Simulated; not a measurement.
Values are calculated unless marked as measured or tabulated.
U45+, configuration [Kr] 4d10 4f1. Code: a radial shooting solver on a logarithmic mesh with Libxc functionals. Model: scalar-relativistic Kohn-Sham, r2SCAN, spin-polarised, spherical densities, finite nucleus; open shells are filled with parallel spins first (spin-orbit coupling, left out, can overturn this in heavy ions); meta-GGA in the generalised Kohn-Sham scheme; Fermi nuclear charge, rms radius 5.8571 fm.

Normalised radial functions P(r) = r R(r), r in bohr:

```
   r/bohr * 4s down, o 4f up (the largest magnitude, 2.16, reaches the edge; | marks zero, & curves that meet)
 0.000803                             o  *
 0.001029                             o   *
 0.001329                             o    *
 0.001717                             o    *
 0.002218                             o     *
 0.002865                             o      *
 0.003672                             o      *
 0.004743                             o       *
 0.006127                             o       *
 0.007914                             o      *
  0.01014                             o    *
   0.0131                             o *
  0.01692                            *o
  0.02186                       *     o
  0.02824                   *         o
  0.03618                 *           |o
  0.04674                    *        |o
  0.06038                           * | o
  0.07799                             |    o  *
  0.09995                             |       o       *
   0.1291                             |            o *
   0.1668                             | *                o
   0.2154             *               |                       o
   0.2783  *                          |                       o
   0.3566     *                       |                   o
   0.4606                *            |            o
    0.595                         *   |    o
   0.7686                            *|o
    0.985                             &
    1.272                             &
    1.644                             &
```

4s down: eigenvalue -3212.2 eV, 3 radial nodes at r = 0.0155, 0.0642, 0.171 bohr, <r> = 0.303 bohr, 90 % of the charge inside 0.430 bohr. 4f up: eigenvalue -2171.9 eV, 0 radial nodes, <r> = 0.297 bohr, 90 % of the charge inside 0.443 bohr.

The run behind this needed 0.17 s on one thread (processor not recorded).
